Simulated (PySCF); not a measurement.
**Frontier levels across methods**

C3H7ClSi.
Geometry (PBE0-D3(BJ)/def2-SVP, Å), atoms numbered from 1 in this order:
```xyz
12
C3H7ClSi angstrom
C      0.7867    0.3101    2.2078
C      2.0293    0.6733    2.5456
Si     3.3736    1.0298    1.3031
C      4.9028   -0.0217    1.6940
Cl     5.4863    0.3842    3.3423
H      0.4818    0.2029    1.1606
H      0.0153    0.1031    2.9584
H      2.2805    0.7614    3.6107
H      2.8844    0.6900   -0.0713
H      3.7953    2.4627    1.3386
H      5.7268    0.1642    0.9897
H      4.6716   -1.0968    1.6771
```

Basis pcSseg-2 throughout (PySCF), one geometry. Isolated species at its PBE0-D3(BJ)/def2-SVP geometry (one conformer only).

Question: How do the orbital energies, the gap and the dipole change with the method?

Answer: 
| method | kind | HOMO (eV) | LUMO (eV) | gap (eV) | μ (D) | SCF cycles |
| --- | --- | --- | --- | --- | --- | --- |
| BLYP | GGA | -6.53 | -1.55 | 4.98 | 1.64 | 15 |
| B97-D | GGA | -6.65 | -1.58 | 5.08 | 1.67 | 15 |
| OPBE | GGA | -6.66 | -1.59 | 5.07 | 1.63 | 16 |
| PBE | GGA | -6.67 | -1.70 | 4.97 | 1.63 | 14 |
| KT2 | GGA | -6.74 | -1.68 | 5.06 | 1.70 | 16 |
| KT3 | GGA | -6.75 | -1.64 | 5.11 | 1.67 | 15 |
| BP86 | GGA | -6.77 | -1.77 | 5.00 | 1.66 | 15 |
| LDA | LDA | -6.80 | -1.92 | 4.88 | 1.66 | 14 |
| B97-2 | global hybrid | -7.66 | -0.75 | 6.91 | 1.75 | 14 |
| B3LYP | global hybrid | -7.68 | -0.93 | 6.76 | 1.74 | 14 |
| PBE0 | global hybrid | -7.91 | -0.71 | 7.20 | 1.75 | 14 |
| mPW1PW91 | global hybrid | -7.93 | -0.72 | 7.21 | 1.76 | 14 |
| BHandHLYP | global hybrid | -8.95 | 0.33 | 9.28 | 1.87 | 12 |
| CAM-B3LYP | range-separated hybrid | -9.25 | 0.40 | 9.65 | 1.80 | 12 |
| wB97X-D | range-separated hybrid | -9.76 | 1.09 | 10.85 | 1.81 | 13 |
| HF | Hartree–Fock | -10.43 | 2.55 | 12.98 | 2.04 | 11 |
| LC-wPBE | range-separated hybrid | -10.64 | 1.55 | 12.19 | 1.83 | 12 |

The HOMO spans 4.10 eV, from BLYP down to LC-wPBE, and the gap runs from 4.88 eV (LDA) to 12.98 eV (HF). Over the methods BLYP (0 %), B97-D (0 %), OPBE (0 %), PBE (0 %), KT2 (0 %), KT3 (0 %), BP86 (0 %), LDA (0 %), B97-2 (21 %), B3LYP (20 %), PBE0 (25 %), mPW1PW91 (25 %), BHandHLYP (50 %), HF (100 %), a straight line through the gap against the share of exact exchange rises by 0.81 eV for each 10 % (correlation coefficient 0.999). The dipole ranges from 1.63 D (OPBE) to 2.04 D (HF). This basis has no diffuse functions.

Cost: 17 timed runs behind this (inputs of 12 atoms) took 17 to 55 s of wall time each (median 38 s), on one thread of Arm Neoverse V2. Of these: HF/pcSseg-2 NMR shielding, 17 s; BHandHLYP/pcSseg-2 NMR shielding, 34 s; mPW1PW91/pcSseg-2 NMR shielding, 36 s; KT3/pcSseg-2 NMR shielding, 38 s; OPBE/pcSseg-2 NMR shielding, 40 s; LC-wPBE/pcSseg-2 NMR shielding, 55 s. Each time covers all that its run computed. The hosts were shared, so the times are rough.
